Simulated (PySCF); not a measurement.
The vertical singlet excitations below were computed for one of the candidates. Computed with TDDFT PBE0/def2-SVPD, vertical, gas phase, core orbitals frozen in the response (PySCF 2.14.0, density-fitted response routines). Geometries: PBE0-D3(BJ)/def2-SVP, one conformer each. Relativistic effects are left out although some hold elements past zinc.

```csv
state,E (eV),f,"main configurations (H = HOMO, L = LUMO)"
S1,5.49,0.0031,H→L (97%)
S2,5.99,0.043,H→L+1 (95%)
S3,6.39,0.013,"H→L+2 (88%), H→L+3 (8%)"
S4,6.50,0.013,"H→L+3 (87%), H→L+2 (8%)"
S5,6.82,0.017,H→L+4 (87%)
S6,6.97,0.0047,"H→L+5 (46%), H→L+6 (34%), H-1→L (14%)"
S7,7.10,0.048,"H-1→L (73%), H→L+5 (20%)"
S8,7.22,0.012,"H→L+6 (53%), H→L+5 (26%)"
S9,7.43,0.143,H-1→L+1 (89%)
S10,7.47,0.015,"H→L+7 (78%), H→L+8 (11%)"
```

Triplets computed (Tamm–Dancoff): 5.17, 5.82, 6.02, 6.27 eV.

Orbital energies (eV): HOMO-3 -9.39, HOMO-2 -9.16, HOMO-1 -8.19, HOMO -6.76, LUMO 0.07, LUMO+1 0.26, LUMO+2 0.73.

Problem. Which candidate is it? All have the formula C2H11GeNSi.
A. `N(CC)[SiH2][GeH3]`
B. `CC[SiH2][NH][GeH3]`
C. `C[CH2][Ge@@H]([NH2])[SiH3]`

Solution. A. Its S1, at 5.49 eV, is the lowest among the candidates; the nearest of the others has S1 at 5.78 eV. S1 is HOMO→LUMO (97%). Löwdin shares by element: HOMO nitrogen 51%, silicon 12%, carbon 8% or more, hydrogen 7% or more (atoms not listed hold the other 22%); LUMO silicon 27%, hydrogen 17% or more, germanium 16% (atoms not listed hold the other 40%). At the same level the other candidates give, for their lowest levels:
- `CC[SiH2][NH][GeH3]`: 5.84 eV (f 0.006); 6.26 eV (f 0.017); 6.95 eV (f 0.006); 7.06 eV (f 0.007); 7.30 eV (f 0.008); T1 5.47 eV; HOMO -7.09, LUMO 0.11 eV
- `C[CH2][Ge@@H]([NH2])[SiH3]`: 5.78 eV (f 0.016); 6.44 eV (f 0.020); 6.62 eV (f 0.020); 6.75 eV (f 0.021); 6.89 eV (f 0.039); T1 5.45 eV; HOMO -7.03, LUMO 0.05 eV

The values belong to the conformer `[CH3:1][CH2:2][NH:3][SiH2:4][GeH3:5]`: C1–C2–N3–Si4 82°, C2–N3–Si4–Ge5 49°.

Without π bonds the low states are Rydberg-like; a valence basis with one diffuse set may place them up to an eV too high.

Run times: 3 timed runs behind this (TDDFT PBE0/def2-SVPD; inputs of 16 atoms) took 75 s to 2.9 min of wall time each, on one thread of Arm Neoverse V2. The hosts were shared, so the times are rough.
